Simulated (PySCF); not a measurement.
## Structure elucidation problem

The spectra below were simulated for a compound C5H10NPSi.

1H NMR (300 MHz, computed): δ 5.98 (m, 1H), 5.42 (m, 1H), 5.38 (m, 1H), 4.90 (m, 1H), 2.53 (m, 1H), 1.13 (m, 2H), 0.51 (m, 3H).

13C{1H} NMR (computed): δ 140.6 (CH), 123.9 (C), 123.3 (CH2), 25.8 (CH), -3.5 (CH3).

[PySCF 2.14: shielding tensors at PBE0/pcSseg-1 (GIAO); coordinates at the GFN2-xTB level; non-relativistic; no solvent; one averaged value for each set of equivalent atoms; one conformer]

δ = σ(ref) − σ, references computed at the same level: 1H (σ = 31.72 ppm), 13C (σ = 186.93 ppm) against TMS.

Task: Which of these isomers gave the spectra?
A. C#C[Si@](N)(P)C1CC1
B. C[C@@]1(C#N)C[C@H]1[SiH2]P
C. C#C[Si@@](N)(P)C(=C)C
D. C=C[C@@H](C#N)[Si@H](C)P
E. N#C[C@@H]1CC[C@H]1[SiH2]P

Result: D. 

5 carbon signals for 5 carbons: no two carbons are equivalent. Carbon types of the structure: 1 × C, 2 × CH, 1 × CH2, 1 × CH3, leaving 3 H on heteroatoms. δC 140.6: alkene CH; the olefinic region. δC 123.9: nitrile carbon; this is the usual window of a C≡N carbon, which has no attached hydrogen. δC 123.3: terminal =CH2 carbon; as expected for a trigonal carbon in a double bond. δC -3.5: methyl carbon bonded to Si; an electropositive neighbour leaves it electron-rich and shielded. δH 5.42, 5.38: hydrogen on a terminal =CH2 carbon; a vinylic proton, deshielded by the sp2 carbon and the C=C anisotropy.

The others: C[C@@]1(C#N)C[C@H]1[SiH2]P has carbons computed at 129.3, 25.8, 23.4, 12.7, 8.5, with a different DEPT pattern; C#C[Si@](N)(P)C1CC1 has carbons computed at 101.1, 94.3, 4.0, 3.7, 2.6, with a different DEPT pattern; C#C[Si@@](N)(P)C(=C)C would give 5 signals for carbon-bound and other non-exchanging H, not 7; N#C[C@@H]1CC[C@H]1[SiH2]P would give 9 signals for carbon-bound and other non-exchanging H, not 7.

Splittings by 31P in the carbon and heteronuclear signals aren't shown, as no couplings were computed. Shifts are as computed. Against solution values, carbons near 30 ppm lie about +3 ppm off and those near 130 ppm about +5 ppm. Of 1211 compounds with measured shifts, 218 miss one by over three times the rms of a fit or turn the order of signals round; such compounds aren't used in these exercises. Multiplicities follow the n + 1 count of equivalent neighbours, as no J values were calculated; m marks all less simple cases, F and P coupling included.

Time and hardware: 5 timed runs behind this (PBE0/pcSseg-1 NMR shielding; inputs of 18 atoms) took 71 s to 2.9 min of wall time each (median 2.2 min), on one thread of Arm Neoverse N1 or Intel Xeon at 2.5 GHz. The hosts were shared, so the times are rough.
